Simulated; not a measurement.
Isolated molecules relaxed with PBE0-D4/def2-TZVP; ΔE leaves out vibrations. CCSD(T)/CBS is frozen-core, at the limit of the def2 triple- and quadruple-zeta sets. Functionals use def2-TZVPP. B3LYP here is the variant with VWN-RPA as its local correlation; programs differ in this. One conformer a species, not always the lowest.

`S=CBS` + H₂ → `BS` + `C=S`  (hydrogenolysis of a B–C bond)

```csv
level,ΔE (eV)
B3LYP-D4,-0.01
PBE0,-0.05
HF/def2-TZVPP,-0.43
MP2/def2-TZVPP,0.04
SCS-MP2/def2-TZVPP,-0.06
HF/def2-QZVPP,-0.44
SCS-MP2/def2-QZVPP,-0.04
HF/CBS(def2),-0.44
```

Question: What does CCSD(T)/CBS give? (Estimate.)

Answer: the program gave: -0.01 eV. The listed levels differ from it by 0.00, -0.04, -0.42, 0.05, -0.05, -0.43, -0.03, -0.43 eV.

Largest T1 diagnostic among the species: 0.017.

From PBE to PBE0 (25 % exact exchange), in def2-TZVPP and without D4, ΔE moves by −0.08 eV. The D4 term adds +0.13 eV with B3LYP and +0.07 eV with PBE0; it sums over pairs of atoms, weighted by their polarisabilities, and B3LYP, whose exchange is more repulsive, gets the larger term. In def2-TZVPP, CCSD(T) changes the Hartree–Fock value by +0.38 eV (the triples alone add +0.09 eV) and MP2 changes it by +0.47 eV.

CCSD(T)/CBS has its own doubt, a few kJ/mol and more with outer-core shells, so smaller differences from it don't rank the levels.

Wall-clock times of runs on species here (2 to 7 atoms): PBE0-D4/def2-TZVPP single point (4 runs), 0.05 to 2.4 s each on 2 threads; CCSD(T)/def2-QZVPP single point (4 runs), 0.15 to 24 s each on 2 threads, plus one NVIDIA H100 GPU for one of the runs. They ran on AMD EPYC 7R13 or Arm Neoverse V1 (where recorded). Some hosts and some GPUs were shared, so the times are rough. The program was a development build.
